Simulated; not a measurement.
Reactions of C$_{2}$H$_{7}$ClSi$_{2}$, SMILES `C=C[SiH2][SiH2]Cl`.

Program: an electronic-structure code. Geometries: PBE0-D4/def2-TZVP. ΔE: electronic, gas phase. CCSD(T)/CBS adds triple-zeta CCSD(T) − MP2 to the extrapolated MP2 energy (def2 sets, frozen cores). This one scheme is used for every species. DFT in def2-TZVPP. Elements past krypton have def2 core potentials. For I outer-core shells are correlated without core-valence functions, which leaves a few kJ/mol of doubt a bond. Scalar relativity is left out up to krypton. Each species was taken in one conformer, which may not be the lowest.

| reaction | B2PLYP (kcal/mol) |
| --- | --- |
| `C=C[SiH2][SiH2]Cl` + `O[SiH2]O` → `O[SiH2]O[SiH2]Cl` + `C=C[SiH3]` | -29.8 |
| `C=C[SiH2][SiH2]Cl` + CH₄ → `C[SiH2][SiH2]Cl` + `C=C` | 1.9 |
| `C=C[SiH2][SiH2]Cl` + `O[SiH](O)S` → `O[SiH](O)S[SiH2]Cl` + `C=C[SiH3]` | -16.7 |
| `C=C[SiH2][SiH2]Cl` + CH₃NH₂ → `CN[SiH2]Cl` + `C=C[SiH3]` | -17.2 |
| `C=C[SiH2][SiH2]Cl` + `C[SiH2]N` → `C=CN[SiH2]C` + `[SiH3][SiH2]Cl` | 7.3 |
| `C=C[SiH2][SiH2]Cl` + CH₃OH → `CO[SiH2]Cl` + `C=C[SiH3]` | -27.0 |
| `C=C[SiH2][SiH2]Cl` + HI → `C=C[SiH2]I` + `[SiH3]Cl` | -21.9 |
| `C=C[SiH2][SiH2]Cl` + `S[SiH2]Cl` → `Cl[SiH2]S[SiH2]Cl` + `C=C[SiH3]` | -15.5 |
| `C=C[SiH2][SiH2]Cl` + `[CH3][Zn][NH2]` → `C=C[NH][Zn][CH3]` + `[SiH3][SiH2]Cl` | 5.9 |

Q: Give the CCSD(T)/CBS values in the same order. (Best estimate.)

A: Computed: -29.0, 1.8, -17.0, -16.2, 9.0, -25.4, -22.1, -16.2, 7.8 kcal/mol.

Largest T1 diagnostic: 0.014, for `C=C[NH][Zn][CH3]`.

Wall times of runs on species here (2 to 14 atoms): PBE0-D4/def2-TZVPP single point (23 runs), 0.25 to 15 s each on 2 to 4 threads, plus one NVIDIA H100 GPU for one of the runs; PBE0-D4/def2-TZVP vibrational analysis (21 runs), 1.7 s to 7.8 min each on 2 to 4 threads, plus one NVIDIA H100 GPU for one of the runs. They ran on various AMD EPYC and Arm Neoverse processors (where recorded). Some hosts and some GPUs were shared, and the program was a development build.
